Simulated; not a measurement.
Values are calculated unless marked as measured or tabulated.
All-electron atom: Lr2+ in [Hg] 5f14 7s2 6p(up 2.75, down 2.25) (fractional occupations, a model configuration).

Level of theory: scalar-relativistic Kohn-Sham, r2SCAN, spin-polarised, spherical densities, finite nucleus; meta-GGA in the generalised Kohn-Sham scheme; Fermi nuclear charge, rms radius 5.95 fm (estimated from 0.836 A^(1/3) + 0.57 fm) (a radial shooting solver on a logarithmic mesh with Libxc functionals).

Energy parts (eV):
| part | energy |
|---|---|
| total | -1020285.02 |
| kinetic | 1268413.48 |
| electron-nucleus | -2644041.14 |
| Hartree | 371160.06 |
| exchange-correlation | -15817.42 |

Orbitals (lengths in bohr, moments of r in powers of bohr):
orbital  occ.  eigenvalue (eV)      <r^2>       <r^4>
1s up       1        -153930.1  0.0001869   1.045e-07
1s down     1        -153930.1  0.0001869   1.045e-07
2s up       1        -30177.19   0.002747  0.00001344
2s down     1        -30177.18   0.002747  0.00001344
2p up       3        -23903.18   0.002641  0.00001405
2p down     3        -23903.16   0.002641  0.00001405
3s up       1        -7916.886    0.01766   0.0004727
3s down     1        -7916.877    0.01766   0.0004727
3p up       3        -6213.855    0.01999   0.0006260
3p down     3        -6213.845    0.01999   0.0006260
3d up       5        -4986.237    0.01687   0.0004942
3d down     5        -4986.223    0.01687   0.0004942
4s up       1        -2168.750    0.07966    0.009037
4s down     1        -2168.719    0.07966    0.009037
4p up       3        -1614.005    0.09633     0.01344
4p down     3        -1613.975    0.09633     0.01344
4d up       5        -1143.750     0.1041     0.01648
4d down     5        -1143.717     0.1041     0.01648
4f up       7        -678.2084    0.09727     0.01624
4f down     7        -678.1769    0.09727     0.01624
5s up       1        -524.7094     0.3226      0.1450
5s down     1        -524.6205     0.3227      0.1450
5p up       3        -346.5193     0.4197      0.2499
5p down     3        -346.4618     0.4197      0.2498
5d up       5        -182.9280     0.5607      0.4712
5d down     5        -182.8614     0.5601      0.4698
6s up       1         -93.7023      1.528       3.346
6s down     1         -93.1430      1.523       3.329
6p up    2.75         -51.4180      2.430       8.837
6p down  2.25         -50.7690      2.439       8.934
5f up       7         -33.5946      1.138       2.588
5f down     7         -33.3835      1.132       2.565
7s up       1         -20.0255      9.337       124.4
7s down     1         -19.9928      9.376       125.4

The highest occupied level is 7s down at -19.993 eV. Spin moment in Bohr magnetons: 0.5. The density falls to 0.001 e/bohr^3 at r = 4.32 bohr.

The run behind this took 0.4 s (wall time) on one thread (processor not recorded).
